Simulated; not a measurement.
**Two structures, one formula**

The two ends of one reaction step of CH3F3OSi, singlet (PBE0-D4/def2-TZVP).

A:

```json
{"atom": "Si1", "x (Å)": "-1.3313", "y (Å)": "0.8112", "z (Å)": "0.0396"}
{"atom": "O2", "x (Å)": "1.2386", "y (Å)": "-0.1845", "z (Å)": "0.7140"}
{"atom": "C3", "x (Å)": "1.7387", "y (Å)": "-0.9964", "z (Å)": "-0.0129"}
{"atom": "H4", "x (Å)": "-0.5449", "y (Å)": "1.8299", "z (Å)": "0.7219"}
{"atom": "F5", "x (Å)": "-1.6272", "y (Å)": "-0.4598", "z (Å)": "0.9214"}
{"atom": "F6", "x (Å)": "-0.6985", "y (Å)": "0.3463", "z (Å)": "-1.3319"}
{"atom": "F7", "x (Å)": "-2.7396", "y (Å)": "1.4288", "z (Å)": "-0.3274"}
{"atom": "H8", "x (Å)": "2.7055", "y (Å)": "-1.4724", "z (Å)": "0.2351"}
{"atom": "H9", "x (Å)": "1.2586", "y (Å)": "-1.3031", "z (Å)": "-0.9597"}
```

B:

| atom | x (Å) | y (Å) | z (Å) |
| --- | --- | --- | --- |
| Si1 | -1.3007 | -0.0304 | -0.0099 |
| O2 | 0.1263 | -0.5124 | 0.5187 |
| C3 | 1.3948 | -0.0477 | 0.0912 |
| H4 | 1.5017 | 1.0238 | 0.2782 |
| F5 | -2.4065 | -0.8226 | 0.7656 |
| F6 | -1.4832 | -0.2900 | -1.5511 |
| F7 | -1.5297 | 1.5096 | 0.2184 |
| H8 | 2.1520 | -0.5839 | 0.6620 |
| H9 | 1.5453 | -0.2464 | -0.9729 |

Program: an electronic-structure code. Basis: def2-TZVPP. Cores are frozen in the correlated methods. B3LYP uses VWN-RPA correlation.

Q: Which structure is lower at CCSD(T), and by how much? (To be estimated.)

A: Computed: B, by 2.025 eV (electronic energy, against the other). By their contacts, A is a complex of SiHF₃ ([F][SiH]([F])[F]) + CH₂O ([CH2][O]) and B is CH₃F₃OSi ([CH3][O][Si]([F])([F])[F]).

All methods give the same order:

```
      method  E(B) − E(A) (eV)
       SPW92            -2.310
      PBE-D4            -1.946
     BLYP-D4            -1.795
   r2SCAN-D4            -2.127
      B97M-V            -2.092
     PBE0-D4            -2.138
    B3LYP-D4            -1.976
  r2SCAN0-D4            -2.251
    BHLYP-D4            -2.153
CAM-B3LYP-D4            -2.087
     wB97X-V            -2.072
     wB97M-V            -2.054
      B2PLYP            -1.998
    PBE-QIDH            -2.224
  RPA on PBE            -1.884
          HF            -2.055
         MP2            -2.100
        CCSD            -2.067
     CCSD(T)            -2.025
```

The T1 diagnostic stays at or below 0.014.

Labels in which every atom is bracketed show which atoms are joined, not bond orders.

For scale, one of the runs: CCSD(T)/def2-TZVPP, 239 basis functions, launched by `dft run in.yaml --threads 8 --pin off --events-out ev --progress --plain --max-ram 19148MiB`. Time: 89 s of wall clock on 8 CPU threads of an Intel Xeon Platinum 8488C; the host was shared. Peak host memory: 5.1 GiB.
